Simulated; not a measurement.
Reaction (formal exchange of groups at the Sb–O bond): `NC[O][SbH2]` + `CCC(C)N` → `C[CH](N)[SbH2]` + `CCOCN`

Computed with an electronic-structure code on PBE0-D4/def2-TZVP structures; ΔE is electronic, products minus reactants. CCSD(T)/CBS adds triple-zeta CCSD(T) − MP2 to the extrapolated MP2 energy (def2 sets, frozen cores). Functionals use def2-TZVPP. B3LYP here is the variant with VWN-RPA as its local correlation; programs differ in this. Elements past krypton have def2 core potentials. For Sb outer-core shells are correlated without core-valence functions, which leaves a few kJ/mol of doubt a bond. Each species was taken in one conformer, which may not be the lowest.

(1) Is it downhill or uphill in electronic energy at CCSD(T)/CBS, and by how much? (Best estimate.)

(2) What do these levels give: r2SCAN-D4, ωB97X-V, ωB97M-V, B2PLYP, PBE0, B3LYP, HF/def2-TZVPP, SCS-MP2/def2-TZVPP, HF/def2-QZVPP, MP2/def2-QZVPP, HF/CBS(def2), MP2/CBS(def2)? (An estimate is asked.)

Largest T1 diagnostic among the species: 0.014.

## Answers

(1) Computed: Uphill: ΔE = +16.7 kcal/mol.

(2) The calculation gave: r2SCAN-D4 15.8, ωB97X-V 16.9, ωB97M-V 16.9, B2PLYP 15.7, PBE0 14.7, B3LYP 14.8, HF/def2-TZVPP 15.3, SCS-MP2/def2-TZVPP 16.3, HF/def2-QZVPP 15.9, MP2/def2-QZVPP 16.9, HF/CBS(def2) 16.0, MP2/CBS(def2) 17.2 kcal/mol.

The D4 term adds +0.9 kcal/mol with B3LYP and +0.4 kcal/mol with PBE0; it sums over pairs of atoms, weighted by their polarisabilities, and B3LYP, whose exchange is more repulsive, gets the larger term.

Wall times of runs on species here (10 to 16 atoms): PBE0-D4/def2-TZVPP single point (4 runs), 2.8 to 3.7 s each; wB97X-V/def2-TZVPP single point (4 runs), 7.5 to 10 s each; PBE0-D4/def2-TZVP relaxation (4 runs), 19 to 31 s each; CCSD(T)/def2-TZVPP single point (4 runs), 3 to 11 min each. They ran on 4 threads of Arm Neoverse V1 or Intel Xeon Platinum 8375C. The hosts were shared with other jobs. The program was a development build.
